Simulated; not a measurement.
Nudged elastic band run: CH₇ClMgSi

Input:

```yaml
crystal:
  periodic: [false, false, false]
  atoms:
    - { symbol: Mg, position_ang: [1.068103, -1.479214, 0.348792] }
    - { symbol: Cl, position_ang: [1.351549, -3.098739, -1.158541] }
    - { symbol: C, position_ang: [0.974655, -0.133911, 1.950753] }
    - { symbol: H, position_ang: [-0.260278, -0.178801, -1.189182] }
    - { symbol: Si, position_ang: [-1.266221, 0.878742, -1.5892] }
    - { symbol: H, position_ang: [1.239052, -0.613643, 2.916216] }
    - { symbol: H, position_ang: [-0.043893, 0.295189, 2.061113] }
    - { symbol: H, position_ang: [1.673718, 0.716663, 1.802506] }
    - { symbol: H, position_ang: [-0.952373, 1.309835, -2.991529] }
    - { symbol: H, position_ang: [-2.636478, 0.271066, -1.512652] }
    - { symbol: H, position_ang: [-1.147836, 2.032911, -0.638276] }
basis:
  gaussian: { orbitals: def2-SVP }
hamiltonian:
  xc: pbe
neb:
  order_check: false
  images: 7
  f_tol: 0.05
  max_iterations: 60
  final_atoms:
    - { symbol: Mg, position_ang: [0.15850224, 0.01874791, 0.51625568] }
    - { symbol: Cl, position_ang: [1.19047294, -1.5332391, -1.47164951] }
    - { symbol: C, position_ang: [1.10288362, -0.26282468, 2.37311543] }
    - { symbol: H, position_ang: [0.22374274, -0.8468394, -2.12654153] }
    - { symbol: Si, position_ang: [-1.42061843, 0.84186452, -1.42600357] }
    - { symbol: H, position_ang: [0.94196938, -1.29291729, 2.75969503] }
    - { symbol: H, position_ang: [0.73588794, 0.43815739, 3.1530817] }
    - { symbol: H, position_ang: [2.20267834, -0.11887648, 2.29614033] }
    - { symbol: H, position_ang: [-0.89992115, 0.02871359, -2.64861361] }
    - { symbol: H, position_ang: [-2.88956661, 0.47565418, -1.45260343] }
    - { symbol: H, position_ang: [-1.34603302, 2.25165736, -1.97287651] }
  initial_path:
    images:
      - { positions_ang: [[1.068103, -1.479214, 0.348792], [1.351549, -3.098739, -1.158541], [0.974655, -0.133911, 1.950753], [-0.260278, -0.178801, -1.189182], [-1.266221, 0.878742, -1.5892], [1.239052, -0.613643, 2.916216], [-0.043893, 0.295189, 2.061113], [1.673718, 0.716663, 1.802506], [-0.952373, 1.309835, -2.991529], [-2.636478, 0.271066, -1.512652], [-1.147836, 2.032911, -0.638276]] }
      - { positions_ang: [[0.89292279, -1.32591979, 0.37660931], [1.2532242, -2.9271647, -1.33033965], [0.9815969, -0.09432228, 2.02457995], [-0.20952842, -0.37882626, -1.32008977], [-1.2353446, 0.79463625, -1.60289623], [1.23980706, -0.62490247, 2.95110848], [0.02382806, 0.39796848, 2.19209426], [1.72869455, 0.68942702, 1.85524566], [-0.93561589, 1.29337704, -2.9704685], [-2.62076161, 0.24852187, -1.54637912], [-1.11882503, 1.92730286, -0.62946439]] }
      - { positions_ang: [[0.71774257, -1.17262558, 0.40442662], [1.15489939, -2.7555904, -1.5021383], [0.9885388, -0.05473356, 2.09840689], [-0.15877883, -0.57885153, -1.45099754], [-1.20446819, 0.71053049, -1.61659246], [1.24056212, -0.63616195, 2.98600095], [0.09154912, 0.50074796, 2.32307553], [1.78367109, 0.66219105, 1.90798532], [-0.91885879, 1.27691907, -2.949408], [-2.60504522, 0.22597773, -1.58010623], [-1.08981407, 1.82169471, -0.62065278]] }
      - { positions_ang: [[0.54256236, -1.01933137, 0.43224393], [1.05657459, -2.5840161, -1.67393695], [0.9954807, -0.01514484, 2.17223384], [-0.10802925, -0.77887679, -1.58190531], [-1.17359179, 0.62642474, -1.63028869], [1.24131719, -0.64742142, 3.02089343], [0.15927017, 0.60352744, 2.45405679], [1.83864764, 0.63495507, 1.96072499], [-0.90210168, 1.26046111, -2.92834751], [-2.58932883, 0.2034336, -1.61383335], [-1.0608031, 1.71608657, -0.61184117]] }
      - { positions_ang: [[0.36738214, -0.86603716, 0.46006124], [0.95824979, -2.41244181, -1.8457356], [1.0024226, 0.02444389, 2.24606079], [-0.05727967, -0.97890206, -1.71281308], [-1.14271538, 0.54231898, -1.64398492], [1.24207225, -0.65868089, 3.05578591], [0.22699123, 0.70630692, 2.58503805], [1.89362419, 0.60771909, 2.01346465], [-0.88534457, 1.24400314, -2.90728701], [-2.57361244, 0.18088947, -1.64756047], [-1.03179213, 1.61047842, -0.60302956]] }
      - { positions_ang: [[0.31516217, -0.64484089, 0.47410985], [1.01630558, -2.19264113, -1.75221408], [1.02753785, -0.04737326, 2.27782445], [0.01297593, -0.94588639, -1.8162452], [-1.21219114, 0.61720536, -1.58948958], [1.16704653, -0.81723999, 2.98176319], [0.35421541, 0.63926954, 2.72704896], [1.97088773, 0.4260702, 2.08413357], [-0.88898872, 0.94018076, -2.84261866], [-2.65260098, 0.25458065, -1.59882121], [-1.11035235, 1.77077316, -0.9454913]] }
      - { positions_ang: [[0.26294219, -0.42364462, 0.48815846], [1.07436137, -1.97284046, -1.65869256], [1.05265311, -0.1191904, 2.30958811], [0.08323153, -0.91287073, -1.91967731], [-1.2816669, 0.69209175, -1.53499424], [1.09202081, -0.97579909, 2.90774047], [0.48143959, 0.57223216, 2.86905988], [2.04815126, 0.24442131, 2.15480249], [-0.89263286, 0.63635837, -2.77795031], [-2.73158952, 0.32827183, -1.55008195], [-1.18891258, 1.93106789, -1.28795303]] }
      - { positions_ang: [[0.21072222, -0.20244836, 0.50220707], [1.13241715, -1.75303978, -1.56517104], [1.07776836, -0.19100754, 2.34135177], [0.15348714, -0.87985507, -2.02310942], [-1.35114266, 0.76697813, -1.48049891], [1.0169951, -1.13435819, 2.83371775], [0.60866377, 0.50519477, 3.01107079], [2.1254148, 0.06277241, 2.22547141], [-0.896277, 0.33253598, -2.71328196], [-2.81057807, 0.401963, -1.50134269], [-1.2674728, 2.09136263, -1.63041477]] }
      - { positions_ang: [[0.15850224, 0.01874791, 0.51625568], [1.19047294, -1.5332391, -1.47164951], [1.10288362, -0.26282468, 2.37311543], [0.22374274, -0.8468394, -2.12654153], [-1.42061843, 0.84186452, -1.42600357], [0.94196938, -1.29291729, 2.75969503], [0.73588794, 0.43815739, 3.1530817], [2.20267834, -0.11887648, 2.29614033], [-0.89992115, 0.02871359, -2.64861361], [-2.88956661, 0.47565418, -1.45260343], [-1.34603302, 2.25165736, -1.97287651]] }
```

Launched with:

```bash
$ dft run input.yaml --threads 2 --pin off --max-ram 3072MiB --backend cpu --events-out ev --progress --plain --runs-dir out
```

Output, in part (warnings, iteration lines, the closing report on the highest movable image, with atoms numbered from 0):

```
NEB end point (image 0): max|allowed force component| = 1.463e-2 eV/Å (the criterion of neb.relax_end_points is 1.000e-2)
NEB end point (image 8): max|allowed force component| = 1.346e-2 eV/Å (the criterion of neb.relax_end_points is 1.000e-2)
NEB iter   1: max|band force component| = 6.799e0 eV/Å  barrier→ = 3.1749 eV  barrier← = 1.7136 eV  Δτ_max = 0.2000 Å  (240 SCF iters)
NEB iter   2: max|band force component| = 2.664e0 eV/Å  barrier→ = 1.8624 eV  barrier← = 0.4010 eV  Δτ_max = 0.1997 Å  (198 SCF iters)
NEB iter   3: max|band force component| = 1.187e0 eV/Å  barrier→ = 1.5781 eV  barrier← = 0.1168 eV  Δτ_max = 0.1985 Å  (193 SCF iters)
NEB iter   4: max|band force component| = 8.894e-1 eV/Å  barrier→ = 1.5328 eV  barrier← = 0.0714 eV  Δτ_max = 0.1950 Å  (199 SCF iters)
NEB iter   5: max|band force component| = 6.111e-1 eV/Å  barrier→ = 1.5188 eV  barrier← = 0.0574 eV  Δτ_max = 0.1936 Å  (186 SCF iters)
NEB iter   6: max|band force component| = 3.804e-1 eV/Å  barrier→ = 1.5227 eV  barrier← = 0.0613 eV  CI = image 7  Δτ_max = 0.2000 Å  (186 SCF iters)
NEB iter   7: max|band force component| = 9.234e-1 eV/Å  barrier→ = 1.5494 eV  barrier← = 0.0880 eV  CI = image 7  Δτ_max = 0.1006 Å  (197 SCF iters)
NEB iter   8: max|band force component| = 5.722e-1 eV/Å  barrier→ = 1.5451 eV  barrier← = 0.0837 eV  CI = image 7  Δτ_max = 0.1003 Å  (189 SCF iters)
NEB iter   9: max|band force component| = 2.177e-1 eV/Å  barrier→ = 1.5422 eV  barrier← = 0.0808 eV  CI = image 7  Δτ_max = 0.0756 Å  (190 SCF iters)
NEB iter  10: max|band force component| = 1.351e-1 eV/Å  barrier→ = 1.5415 eV  barrier← = 0.0801 eV  CI = image 7  Δτ_max = 0.0736 Å  (189 SCF iters)
NEB iter  11: max|band force component| = 1.085e-1 eV/Å  barrier→ = 1.5407 eV  barrier← = 0.0793 eV  CI = image 7  Δτ_max = 0.0860 Å  (189 SCF iters)
NEB iter  12: max|band force component| = 5.059e-2 eV/Å  barrier→ = 1.5400 eV  barrier← = 0.0786 eV  CI = image 7  Δτ_max = 0.1313 Å  (187 SCF iters)
NEB iter  13: max|band force component| = 3.037e-2 eV/Å  barrier→ = 1.5394 eV  barrier← = 0.0780 eV  CI = image 7  Δτ_max = 0.0000 Å  (377 SCF iters)
Total energy: -26971.99220439 eV, -991.2024312385 hartree
Atom 0 at     0.266465    -0.141364     0.384280 Å, force     0.004201     0.003852     0.012598 eV/Å
Atom 1 at     1.262780    -1.734792    -1.498997 Å, force     0.005910    -0.002898    -0.003906 eV/Å
Atom 2 at     1.057363    -0.216660     2.327673 Å, force     0.011914    -0.000830     0.016527 eV/Å
Atom 3 at     0.242437    -0.829075    -1.760792 Å, force    -0.000593    -0.004513    -0.003650 eV/Å
Atom 4 at    -1.336249     0.734878    -1.581959 Å, force    -0.008209     0.008458     0.004737 eV/Å
Atom 5 at     1.031937    -1.254930     2.725606 Å, force    -0.001806     0.026302    -0.004834 eV/Å
Atom 6 at     0.514201     0.430929     3.048890 Å, force     0.005168    -0.017987    -0.023488 eV/Å
Atom 7 at     2.121995     0.105547     2.331120 Å, force    -0.020194    -0.008886     0.002730 eV/Å
Atom 8 at    -1.193892     0.195412    -2.996640 Å, force    -0.000888    -0.003871    -0.003330 eV/Å
Atom 9 at    -2.786634     0.479065    -1.235583 Å, force     0.003889     0.000545     0.002008 eV/Å
Atom 10 at    -1.180404     2.231087    -1.743597 Å, force     0.000607    -0.000172     0.000606 eV/Å
Dipole moment:     0.081582    -0.080920     0.004127 e Å
```

It converged. A structure lower than the first end lies on the path between it and the top, so the climb from that side starts below the end, which may itself be a saddle point or a shallow side well. A vibrational analysis at the climbing image gives one clearly imaginary mode, 212i cm⁻¹: a first-order saddle point. The orbitals stay closed-shell, which can raise the energy where a bond breaks towards radicals; this wasn't checked here.

Final band (atoms are numbered from 1 in the order of the input):

```
image  path coordinate (Å)  energy (kJ/mol)  H4–Si5 (Å)  Mg1–Si5 (Å)  Cl2–H4 (Å)
    0                 0.00              0.0        1.51         3.84        3.34
    1                 0.81             -0.3        1.51         3.84        3.35
    2                 1.62             -1.0        1.51         3.82        3.38
    3                 2.42             -0.4        1.51         3.87        3.40
    4                 3.23              2.2        1.51         3.87        3.07
    5                 4.04             18.0        1.51         3.51        2.62
    6                 4.84             89.4        1.64         2.99        2.02
    7                 5.64            148.5        2.23         2.68        1.39
    8                 6.53            141.0        2.46         2.64        1.35
```

The run took 3 min on 2 threads of Arm Neoverse V1, with other jobs on the host, peak memory 0.14 GiB.
